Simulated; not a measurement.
Species: Au+. Configuration: [Xe] 4f14 5d8 6s1 6p1 (not the ground configuration).

Calculated with a radial shooting solver on a logarithmic mesh with Libxc functionals: scalar-relativistic Kohn-Sham, PBE, spin-unpolarised, spherical densities, finite nucleus; Fermi nuclear charge, rms radius 5.4371 fm.

Energy parts (hartree):
total: -19006.7478
kinetic: 21254.2289
electron-nucleus: -47236.6743
Hartree: 7337.2366
exchange-correlation: -361.5390

Orbitals (lengths in bohr, moments of r in powers of bohr; r(max) is where P^2 peaks):
orbital  occ.  eigenvalue (hartree)   r(max)      <r^2>       <r^4>   <1/r>
1s          2             -2967.824  0.01042  0.0003934   4.249e-07   95.70
2s          2             -524.2038  0.06018   0.005996  0.00006227   22.44
2p          6             -453.4156  0.04981   0.005047  0.00005052   19.97
3s          2             -124.2129   0.1697    0.03867    0.002251   8.321
3p          6             -103.6687   0.1690    0.03974    0.002474   7.592
3d         10             -81.68253   0.1376    0.03292    0.001902   7.145
4s          2             -27.45500   0.3827     0.1870     0.05048   3.566
4p          6             -20.71551   0.4028     0.2136     0.06750   3.221
4d         10             -12.61187   0.4103     0.2427     0.09348   2.886
5s          2              -4.60370   0.8474     0.9578       1.329   1.464
4f         14              -3.61565   0.3755     0.3009      0.1857   2.463
5p          6              -2.80768   0.9506      1.278       2.457   1.247
5d          8              -0.80083    1.189      2.555       11.65  0.8868
6s          1              -0.61129    2.137      6.873       72.29  0.5157
6p          1              -0.32692    2.772      12.35       242.6  0.3806

The highest occupied level is 6p at -8.896 eV. Summed over all electrons, <r^2> = 58.23 bohr^2, which gives a Langevin (diamagnetic) susceptibility term of -46.1 x 10^-6 cm^3/mol. The density falls to 0.001 e/bohr^3 at r = 4.36 bohr.

Timing: the run behind this took 0.17 s (wall time) on one thread (processor not recorded).
